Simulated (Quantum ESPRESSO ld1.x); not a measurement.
All-electron atom: neutral fermium in [Xe] 4f14 5d10 5f12 6s1 6p6 7s2 6f1 (not the ground configuration). Method: scalar-relativistic Kohn-Sham, LDA (Slater exchange, Perdew-Zunger correlation), spin-polarised, spherical densities, point nucleus; open shells are filled with parallel spins first; computed with ld1.x of Quantum ESPRESSO 7.5.

Unscreened Slater integrals over Kohn-Sham orbitals (hartree). They are taken over the spin-up orbitals.

F0(6f,6f): 0.054883
F2(6f,6f): 0.031356
F4(6f,6f): 0.021216
F6(6f,6f): 0.015809
F0(6f,7s): 0.067883
G3(6f,7s): 0.00062453
F0(6f,5f): 0.067975
F2(6f,5f): 0.00074633
F4(6f,5f): 6.2580e-05
F6(6f,5f): 2.6051e-05
G0(6f,5f): 3.4884e-05
G2(6f,5f): 3.3323e-05
G4(6f,5f): 2.4408e-05
G6(6f,5f): 1.8609e-05
F0(6f,6p): 0.067958
F2(6f,6p): 0.0014051
G2(6f,6p): 2.2571e-05
G4(6f,6p): 1.8295e-05
F0(7s,7s): 0.27672
F0(7s,5f): 0.35035
G3(7s,5f): 0.019160
F0(7s,6p): 0.33768
G1(7s,6p): 0.036710
F0(5f,5f): 0.84710
F2(5f,5f): 0.41817
F4(5f,5f): 0.27253
F6(5f,5f): 0.19996
F0(5f,6p): 0.65630
F2(5f,6p): 0.28353
G2(5f,6p): 0.18045
G4(5f,6p): 0.13365
F0(6p,6p): 0.57573
F2(6p,6p): 0.31415

Derived for the open shells (J is the average intra-shell exchange parameter used in DFT+U). 5f: F4/F2 = 0.652, F6/F2 = 0.478, J = (286 F2 + 195 F4 + 250 F6)/6435 = 0.03461 hartree. 6f: F4/F2 = 0.677, F6/F2 = 0.504, J = (286 F2 + 195 F4 + 250 F6)/6435 = 0.002651 hartree.

Cost: the run behind this took 1.2 s of wall time on one thread of Intel Xeon at 2.6 GHz. The host was shared, so the time is rough.
